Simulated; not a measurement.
Values are calculated unless marked as measured or tabulated.
Species: Ba+. Configuration: [Xe] 6s1 (the NIST ground configuration).

Code: a radial shooting solver on a logarithmic mesh with Libxc functionals. Model: Dirac Kohn-Sham, PW91, spin-unpolarised, spherical densities, finite nucleus; Fermi nuclear charge, rms radius 4.8378 fm.

Energy parts (hartree):
total: -8139.8655
kinetic: 8688.6542
electron-nucleus: -19782.8345
Hartree: 3153.4622
exchange-correlation: -199.1474

Orbitals (lengths in bohr, moments of r in powers of bohr; r(90%) holds 90 % of the orbital's charge):
orbital  occ.  eigenvalue (hartree)  r(90%)   <1/r>      <r^4>  small-component weight
1s1/2       2             -1368.394  0.0461   60.70  2.074e-06                4.28e-02
2s1/2       2             -216.3905   0.170   14.25  0.0003458                9.24e-03
2p1/2       2             -203.8695   0.151   14.24  0.0002188                9.27e-03
2p3/2       4             -189.8359   0.159   12.99  0.0002685                8.75e-03
3s1/2       2             -45.84346   0.429   5.120    0.01439                2.79e-03
3p1/2       2             -40.58460   0.423   5.033    0.01351                2.73e-03
3p3/2       4             -37.87230   0.440   4.724    0.01580                2.59e-03
3d3/2       4             -28.63765   0.415   4.585    0.01238                2.47e-03
3d5/2       6             -28.05946   0.420   4.506    0.01300                2.43e-03
4s1/2       2              -9.16335   0.969   2.103     0.3835                8.42e-04
4p1/2       2              -7.25136    1.02   1.998     0.4588                7.77e-04
4p3/2       4              -6.68536    1.05   1.897     0.5347                7.32e-04
4d3/2       4              -3.56147    1.20   1.671     0.8873                5.90e-04
4d5/2       6              -3.46528    1.21   1.646     0.9330                5.78e-04
5s1/2       2              -1.44665    2.36  0.8087      13.40                1.77e-04
5p1/2       2              -0.95022    2.71  0.7066      23.40                1.38e-04
5p3/2       4              -0.87321    2.83  0.6719      27.96                1.27e-04
6s1/2       1              -0.27925    6.25  0.2920      653.5                2.75e-05

The highest occupied level is 6s1/2 at -7.599 eV. Summed over all electrons, <r^2> = 65.54 bohr^2, which gives a Langevin (diamagnetic) susceptibility term of -51.9 x 10^-6 cm^3/mol. The electron density at the nucleus is 3.228e+05 e/bohr^3.

Timing: the run behind this took 0.17 s (wall time) on one thread (processor not recorded).
